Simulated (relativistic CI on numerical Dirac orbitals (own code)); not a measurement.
**Cf5+ (5f7) in a crystal field**

Calculated by Dirac-Coulomb-Breit CI, KLI orbitals optimised for each configuration, model QED, valence Slater integrals scaled by 0.85, one configuration in a parametric crystal field (own radial code).

Field parameters in Wybourne normalisation; cubic f-shell fields have B⁴₄ = √(5/14) B⁴₀ and B⁶₄ = −√(7/2) B⁶₀. The field is a parameter set, without covalency.

S is read from ⟨S²⟩ = S(S + 1).

Powder χT (cm³ K mol⁻¹) by Van Vleck's formula, with temperature-independent terms:

| Field | 2 K | 5 K | 10 K | 20 K | 50 K | 100 K | 200 K | 300 K |
| --- | --- | --- | --- | --- | --- | --- | --- | --- |
| Oh, B40 = 7630, B60 = 1050 cm⁻¹ | 3.39 | 3.85 | 4.6 | 5.77 | 6.87 | 7.11 | 7.18 | 7.19 |
| Oh, B40 = 13240, B60 = 2780 cm⁻¹ | 3.23 | 3.49 | 3.91 | 4.73 | 6.25 | 6.9 | 7.1 | 7.14 |

Problem. For Oh, B40 = 7630, B60 = 1050 cm⁻¹: what effective moment follows at 300 K?

Solution. μ_eff = √(8χT) = 7.58 μB. The LS value g√(J(J + 1)) of the free ion's 8S°_7/2 level is 7.94 μB. The level holds only 74 % of that term, so intermediate coupling accounts for much of any difference.
